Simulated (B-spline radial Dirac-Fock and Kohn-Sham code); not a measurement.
## X-ray lines that fill the M5 vacancy in Ra³⁺

System: radium as Ra³⁺, 1s2 2s2 2p6 3s2 3p6 3d10 4s2 4p6 4d10 4f14 5s2 5p6 5d10 6s2 6p5.

Method: independent-particle rates on relativistic LDA orbitals of the hole state (multipoles up to L = 3, Coulomb Auger matrix elements, transition energies from Dirac-Fock). Computed with a radial atomic solver.

| line | multipole | energy (eV) | rate (s⁻¹) | share (%) |
| --- | --- | --- | --- | --- |
| Mζ1 (M5-N3) | E1 | 2222.9 | 5.36e+12 | 2.86 |
| Mα2 (M5-N6) | E1 | 2820.8 | 8.78e+12 | 4.68 |
| Mα1 (M5-N7) | E1 | 2828.8 | 1.72e+14 | 91.7 |
| M5-O3 | E1 | – | 1.17e+12 | 0.623 |
| M5-P3 | E1 | 3099.9 | 1.71e+11 | 0.0914 |

The listed lines hold 100.0 % of the radiative rate. A dash stands for an energy that rests on an unreliable hole state. The radiative width is 0.123 eV in the length form and 0.124 eV in the velocity form; the two differ because the transition energies are not eigenvalue differences of the potential that gave the orbitals.
